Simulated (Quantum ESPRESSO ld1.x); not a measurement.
Numerical settings for neutral protactinium, [Rn] 5f2 6d1 7s2. Calculated with ld1.x of Quantum ESPRESSO 7.5: non-relativistic Kohn-Sham, PW91, spin-unpolarised, spherical densities, point nucleus; relativity is left out, which matters for an element this heavy. With the defaults (dx = 0.008, xmin = -7.0, rmax = 100, beta = 0.2, tr2 = 1e-14) the mesh has 2015 points, the cycle takes 55 iterations, E = -25013.168766 hartree and the 7s eigenvalue is -0.1262 hartree. The mesh is r = exp(xmin + i dx)/Z up to rmax; beta is the mixing and tr2 the threshold. One setting is changed at a time.

change	mesh points	iterations	change of E (mhartree)	change of e(7s) (mhartree)
dx = 0.005	3225	40	+1.672	0.0
dx = 0.0125	1291	66	-3.970	0.0
xmin = -4	1641	29	-1.426	0.0
xmin = -6	1891	37	-0.024	0.0
rmax = 8	1699	50	-17.217	+3.7
rmax = 15	1779	40	-0.022	0.0
beta = 1	2015	29	-0.001	0.0
beta = 0.8	2015	31	-0.003	0.0
tr2 = 0.0001	2015	31	+38.747	-0.2
tr2 = 1e-06	2015	36	-5.918	-0.1

Timing: 11 timed runs behind this needed 0.74 to 1.4 s of wall time each (median 1.2 s), on one thread (processor not recorded).
